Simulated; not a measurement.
Program: an electronic-structure code. Geometries: PBE0-D4/def2-TZVP. ΔE: electronic, gas phase. CCSD(T)/CBS adds triple-zeta CCSD(T) − MP2 to the extrapolated MP2 energy (def2 sets, frozen cores). Functionals use def2-TZVPP. B3LYP here is the variant with VWN-RPA as its local correlation; programs differ in this.

Reaction (redistribution): `C[Si](C)([SiH3])Cl` + `[AlH2][S][SiH3]` → `C[Si]([AlH2])([SiH3])Cl` + `CS[SiH3]`

Q: Is it downhill or uphill in electronic energy at CCSD(T)/CBS, and by how much? (An estimate is asked.)

A: Computed: Uphill: ΔE = +1.96 eV.

Q: What do these levels give: B3LYP-D4, ωB97M-V, B2PLYP, r2SCAN, HF/def2-TZVPP, MP2/CBS(def2)? (An estimate is asked.)

A: the program gave: B3LYP-D4 1.89, ωB97M-V 2.00, B2PLYP 1.95, r2SCAN 1.96, HF/def2-TZVPP 2.00, MP2/CBS(def2) 2.07 eV.

Largest T1 diagnostic among the species: 0.012.

From PBE to PBE0 (25 % exact exchange), in def2-TZVPP and without D4, ΔE moves by +0.09 eV.

Wall-clock times of runs on species here: PBE0-D4/def2-TZVP vibrational analysis (2 runs), 39 to 71 s each. They ran on 2 to 4 threads of Arm Neoverse V2 or Intel Xeon at 2.8 GHz. Shared hosts; development build.
